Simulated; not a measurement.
Reaction (substitution at a C–Sn bond): `[CH3][SnH2][CH]=O` + `BN[SiH2]C` → `BN(C)[SiH2]C` + `O=[CH][SnH3]`

Computed with an electronic-structure code on PBE0-D4/def2-TZVP structures; ΔE is electronic, products minus reactants. CCSD(T)/CBS is the MP2 limit (def2-TZVPP, def2-QZVPP) plus CCSD(T) − MP2 in def2-TZVPP, frozen cores. This one scheme is used for every species. Functionals use def2-TZVPP. B3LYP here is the variant with VWN-RPA as its local correlation; programs differ in this. def2 core potentials past Kr. For Sn outer-core shells are correlated without core-valence functions, which leaves a few kJ/mol of doubt a bond. Each species was taken in one conformer, which may not be the lowest.

(1) Is it downhill or uphill in electronic energy at CCSD(T)/CBS, and by how much? (Best estimate.)

(2) What do these levels give: B3LYP-D4, ωB97M-V, B3LYP, SCS-MP2/def2-TZVPP, MP2/def2-QZVPP, SCS-MP2/def2-QZVPP? (Estimate.)

Largest T1 diagnostic among the species: 0.016.

## Answers

(1) Computed: Uphill: ΔE = +0.71 eV.

(2) The calculation gave: B3LYP-D4 0.61, ωB97M-V 0.64, B3LYP 0.65, SCS-MP2/def2-TZVPP 0.67, MP2/def2-QZVPP 0.74, SCS-MP2/def2-QZVPP 0.70 eV.

The D4 term adds −0.05 eV with B3LYP and −0.02 eV with PBE0; it sums over pairs of atoms, weighted by their polarisabilities, and B3LYP, whose exchange is more repulsive, gets the larger term.

Wall times of runs on species here (7 to 15 atoms): PBE0-D4/def2-TZVPP single point (4 runs), 2.4 to 5 s each; PBE0-D4/def2-TZVP vibrational analysis (3 runs), 78 s to 3.8 min each. They ran on 2 to 4 threads of Arm Neoverse V1 or Arm Neoverse V2 (where recorded). Some hosts were shared, and the program was a development build.
